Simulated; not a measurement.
The indium ion In+, configuration [Ar] 3d10 4s2 4p5.75 4d10 5s2 5p0.25 (fractional occupations, a model configuration). All-electron calculation, Dirac Kohn-Sham, LDA (Slater exchange, Perdew-Zunger correlation), spin-unpolarised, spherical densities, finite nucleus; open shells fill j = l - 1/2 first; Fermi nuclear charge, rms radius 4.6156 fm. Program: a radial shooting solver on a logarithmic mesh with Libxc functionals.

Normalised radial functions P(r) = r R(r) (large component), r in bohr:

```
   r/bohr * 5p3/2 (the largest magnitude, 0.619, reaches the edge; | marks zero)
 0.001186                             *
 0.001594                             *
 0.002127                             *
 0.002859                             *
 0.003813                             *
 0.005127                             *
 0.006893                             *
 0.009194                             *
  0.01236                             |*
  0.01649                             |*
  0.02217                             | *
  0.02956                             |  *
  0.03975                             |   *
  0.05301                             |    *
  0.07127                             |    *
  0.09506                             |   *
   0.1278                             |*
   0.1705                         *   |
   0.2292                      *      |
   0.3081                       *     |
    0.411                             *
   0.5525                             |        *
    0.737                             |           *
   0.9908                             |     *
    1.322                      *      |
    1.777         *                   |
     2.37  *                          |
    3.186    *                        |
    4.249            *                |
    5.713                     *       |
     7.62                          *  |
    10.24                             *
```

5p3/2 (empty): eigenvalue -8.991 eV, 3 radial nodes at r = 0.133, 0.411, 1.14 bohr, <r> = 3.11 bohr, 90 % of the charge inside 4.65 bohr.

Timing: the calculation behind this needed 0.17 s on one thread (processor not recorded).
